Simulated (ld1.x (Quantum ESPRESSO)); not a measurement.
**PBE TM dataset for U (Z = 92), fully relativistic all-electron reference.**

| Quantity | Value |
| --- | --- |
| Element | U (Z = 92) |
| Generator | ld1.x (Quantum ESPRESSO) 7.5 |
| Type | norm-conserving Troullier–Martins (Kleinman–Bylander form) |
| Functional | PBE |
| Relativity | fully relativistic |
| Frozen core | [Xe] 4f14 5d10 |
| Valence charge | 14 |
| Reference configuration | 5f3 6s2 6p6 6d1 7s0 7p0 (charge +2) |
| Partial waves | 6s (bound): rc 1.80 bohr; 6p (bound): rc 2.95 bohr; 5f (bound): rc 1.90 bohr; 6d (bound): rc 3.35 bohr |
| Local potential | the d channel |
| Core correction | a·sin(br)/r model core inside 1.45 bohr |

Open shells are filled in proportion to 2j + 1 (rel_dist='average').

Question: Does the generator finish with these settings?

Answer: Yes, a potential is produced.

Question: Estimate the cutoffs (Ry, on a coarse ladder) from which the occupation-weighted sum of valence levels, in a spherical-Bessel basis at the reference potential, stays within 10 and 1 mRy of its value at 400 Ry.

Answer: 80 Ry and 90 Ry.

Question: Does the potential have ghost states?

Answer: No extra level below or beside the all-electron valence levels (s, p1/2, p3/2, f5/2, f7/2, d3/2, d5/2 tested).

Question: Which valence shell sets the plane-wave cutoff?

Answer: 5f: its level needs 90 Ry to come within 1 mRy, against 70 Ry for 6s.

Question: Tests: 5f3 6s2 6p6 6d1 7s2 7p0; 5f3 6s2 6p6 6d1 7s1 7p0; 5f3 6s2 6p6 6d0 7s0 7p0; 5f3 6s2 6p6 6d0 7s2 7p0; 5f3 6s1 6p6 6d1 7s2 7p0; 5f4 6s2 6p6 6d0 7s1 7p0; 5f3 6s2 6p6 6d1 7s1.5 7p0. Which has the largest error in its energy relative to the reference configuration, and how large is it?

Answer: 5f3 6s1 6p6 6d1 7s2 7p0, with +4034 meV (all-electron minus pseudo) on +33.82 eV.

Time and hardware: the run behind this needed 2.7 s (wall time) on one thread (processor not recorded).
